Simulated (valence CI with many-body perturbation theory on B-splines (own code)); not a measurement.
## E1 line list for Th⁸⁵⁺

Computed by valence CI with perturbative core correlation (CI+MBPT): three valence electrons over a frozen Dirac-Fock core [He], radial functions for each j: 11 s, 11 p, 10 d, 8 f, 5 g, 2 h, with the one-electron correlation potential Σ1, the two-electron term Σ2, the three-electron term Σ3, Breit, model QED; selected CI, second order for the rest, scaled by the run's own slope (own B-spline code, finite nucleus).

The last digits are not significant, and no measured levels were compared; by estimate large intervals hold to a few tenths of a per cent, small ones and those within an open d or f shell to about a per cent.

Lines 101 to 150 of 567 in falling wavelength, among levels below 26590 eV, chosen from the strongest by gf and those to the six lowest levels. Wavelengths and rates use the calculated energies. Electric multipoles are in the length gauge, E1 and E2 with the static RPA response of the core. Weak lines are less certain than strong ones. Lines between different terms over intervals too small for the method are left out, as are lines whose strength nearly cancels. The highest levels of a list are the least certain.

Levels are named by their leading jj configuration (3d3/2^4 stands for four electrons in 3d with j = 3/2), which in mixed levels can hold well under half, so a name can repeat and another be missing. Letters in brackets count levels of one name in rising energy.

```csv
λ vac (nm),Upper,Lower,A (s⁻¹),S (a.u.) with core polarisation,S without
1.065,(2s 2p1/2 3d3/2) J=5/2,(2s 2p1/2 3p1/2) J=3/2,6.75e+12,2.41e-02,2.41e-02
1.064,(2p1/2 2p3/2 3d3/2) J=3/2 [a],(2p1/2 2p3/2 3p1/2) J=1/2,3.82e+12,9.07e-03,9.07e-03
1.062,(2s 2p3/2 3d3/2) J=1/2 [b],(2s 2p3/2 3p1/2) J=1/2,6.00e+12,7.09e-03,7.09e-03
1.061,(2s 2p3/2 3p3/2) J=3/2 [a],(2s 2p3/2 3s) J=3/2 [a],8.01e+12,1.89e-02,1.89e-02
1.061,(2p1/2 2p3/2 3p3/2) J=3/2 [a],(2p1/2 2p3/2 3s) J=3/2 [b],4.31e+12,1.01e-02,1.01e-02
1.058,(2s 2p1/2 3p3/2) J=3/2 [b],(2s 2p1/2 3s) J=1/2 [b],5.44e+12,1.27e-02,1.27e-02
1.055,(2p3/2^2 3p3/2) J=7/2,(2p3/2^2 3s) J=5/2,1.05e+13,4.88e-02,4.89e-02
1.055,(2s 2p1/2 3p3/2) J=1/2,(2s 2p1/2 3s) J=1/2 [b],8.45e+12,9.79e-03,9.79e-03
1.055,(2p1/2 2p3/2 3d3/2) J=1/2 [a],(2p1/2 2p3/2 3p1/2) J=1/2,6.27e+12,7.25e-03,7.25e-03
1.055,(2p3/2^2 3p3/2) J=5/2,(2p3/2^2 3s) J=5/2,5.54e+12,1.92e-02,1.92e-02
1.054,(2p1/2 2p3/2 3p3/2) J=7/2,(2p1/2 2p3/2 3s) J=5/2,9.17e+12,4.24e-02,4.24e-02
1.052,(2p1/2 2p3/2 3p3/2) J=5/2 [a],(2p1/2 2p3/2 3s) J=3/2 [a],9.73e+12,3.35e-02,3.35e-02
1.051,(2s 2p3/2 3p3/2) J=5/2 [b],(2s 2p3/2 3s) J=3/2 [b],9.76e+12,3.35e-02,3.35e-02
1.048,(2p1/2 2p3/2 3d3/2) J=5/2 [b],(2p1/2 2p3/2 3p1/2) J=5/2,2.38e+12,8.09e-03,8.09e-03
1.047,(2s 2p1/2 3d3/2) J=3/2 [b],(2s 2p1/2 3p1/2) J=3/2,3.07e+12,6.94e-03,6.94e-03
1.043,(2p3/2^2 3p3/2) J=3/2 [b],(2p3/2^2 3s) J=1/2,9.63e+12,2.16e-02,2.16e-02
1.041,(2s 2p3/2 3p3/2) J=7/2,(2s 2p3/2 3s) J=5/2,1.08e+13,4.80e-02,4.80e-02
1.039,(2s 2p3/2 3p3/2) J=5/2 [a],(2s 2p3/2 3s) J=3/2 [a],4.63e+12,1.54e-02,1.54e-02
1.033,(2s 2p3/2 3p3/2) J=1/2 [a],(2s 2p3/2 3s) J=3/2 [a],9.32e+12,1.01e-02,1.01e-02
1.031,(2p1/2^2 3p3/2) J=3/2,(2p1/2^2 3s) J=1/2,9.86e+12,2.14e-02,2.14e-02
1.030,(2p1/2 2p3/2 3p3/2) J=5/2 [b],(2p1/2 2p3/2 3s) J=3/2 [b],5.16e+12,1.67e-02,1.67e-02
1.029,(2s 2p3/2 3p3/2) J=3/2 [b],(2s 2p3/2 3s) J=3/2 [b],5.04e+12,1.08e-02,1.08e-02
1.028,(2s 2p1/2 3p3/2) J=3/2 [a],(2s 2p1/2 3s) J=1/2 [a],1.03e+13,2.22e-02,2.22e-02
1.027,(2s 2p1/2 3p3/2) J=5/2,(2s 2p1/2 3s) J=3/2,1.06e+13,3.41e-02,3.41e-02
1.027,(2s^2 3p3/2) J=3/2,(2s^2 3s) J=1/2,1.13e+13,2.41e-02,2.41e-02
1.024,(2p1/2 2p3/2 3p3/2) J=3/2 [b],(2p1/2 2p3/2 3s) J=1/2,3.74e+12,7.93e-03,7.93e-03
1.021,(2p1/2 2p3/2 3p3/2) J=5/2 [b],(2p1/2 2p3/2 3s) J=5/2,5.40e+12,1.70e-02,1.70e-02
1.019,(2s 2p3/2 3p3/2) J=3/2 [b],(2s 2p3/2 3s) J=1/2,6.44e+12,1.35e-02,1.35e-02
1.019,(2s 2p1/2 3p3/2) J=3/2 [b],(2s 2p1/2 3s) J=3/2,5.23e+12,1.09e-02,1.09e-02
1.015,(2s 2p3/2 3p3/2) J=1/2 [b],(2s 2p3/2 3s) J=1/2,9.31e+12,9.60e-03,9.60e-03
1.013,(2p1/2 2p3/2 3p3/2) J=3/2 [b],(2p1/2 2p3/2 3s) J=3/2 [a],4.07e+12,8.35e-03,8.35e-03
1.009,(2p3/2^2 3p3/2) J=3/2 [a],(2p3/2^2 3s) J=3/2,8.68e+12,1.76e-02,1.76e-02
1.007,(2s 2p3/2 3p3/2) J=5/2 [a],(2s 2p3/2 3s) J=5/2,6.39e+12,1.93e-02,1.93e-02
1.001,(2p1/2 2p3/2 3p3/2) J=1/2 [b],(2p1/2 2p3/2 3s) J=3/2 [b],8.99e+12,8.90e-03,8.90e-03
0.5854,(2p1/2^2 5p1/2) J=1/2,(2p1/2^2 4d3/2) J=3/2,2.87e+13,5.68e-03,5.68e-03
0.5851,(2s 2p1/2 5p1/2) J=1/2 [a],(2s 2p1/2 4d3/2) J=3/2 [a],2.86e+13,5.65e-03,5.65e-03
0.5851,(2s^2 5p1/2) J=1/2,(2s^2 4d3/2) J=3/2,2.89e+13,5.71e-03,5.71e-03
0.5848,(2s 2p1/2 5p1/2) J=3/2,(2s 2p1/2 4d3/2) J=5/2,2.14e+13,8.45e-03,8.45e-03
0.5848,(2p1/2^2 5s) J=1/2,(2p1/2^2 4p3/2) J=3/2,5.66e+13,1.12e-02,1.12e-02
0.5847,(2s 2p1/2 5s) J=3/2,(2s 2p1/2 4p3/2) J=3/2 [b],1.24e+13,4.89e-03,4.89e-03
0.5844,(2s 2p1/2 5s) J=3/2,(2s 2p1/2 4p3/2) J=5/2,4.22e+13,1.66e-02,1.66e-02
0.5844,(2s 2p1/2 5s) J=1/2 [b],(2s 2p1/2 4p3/2) J=1/2,2.43e+13,4.79e-03,4.79e-03
0.5843,(2s 2p1/2 5s) J=1/2 [a],(2s 2p1/2 4p3/2) J=3/2 [a],5.68e+13,1.12e-02,1.12e-02
0.5840,(2s^2 5s) J=1/2,(2s^2 4p3/2) J=3/2,5.70e+13,1.12e-02,1.12e-02
0.5836,(2s 2p1/2 5s) J=1/2 [b],(2s 2p1/2 4p3/2) J=3/2 [b],3.19e+13,6.25e-03,6.25e-03
0.5562,(2s 2p1/2 5p3/2) J=3/2 [b],(2s 2p1/2 4d5/2) J=5/2 [b],1.20e+13,4.08e-03,4.08e-03
0.5562,(2p1/2^2 5p3/2) J=3/2,(2p1/2^2 4d5/2) J=5/2,1.41e+13,4.79e-03,4.79e-03
0.5558,(2s 2p1/2 5p3/2) J=3/2 [a],(2s 2p1/2 4d5/2) J=5/2 [a],1.41e+13,4.77e-03,4.77e-03
0.5557,(2s^2 5p3/2) J=3/2,(2s^2 4d5/2) J=5/2,1.43e+13,4.83e-03,4.83e-03
0.5553,(2s 2p1/2 5p3/2) J=5/2,(2s 2p1/2 4d5/2) J=7/2,1.25e+13,6.35e-03,6.35e-03
```

The run behind this took 94 s (wall time) on one thread of Arm Neoverse V1. The host was shared with other jobs.
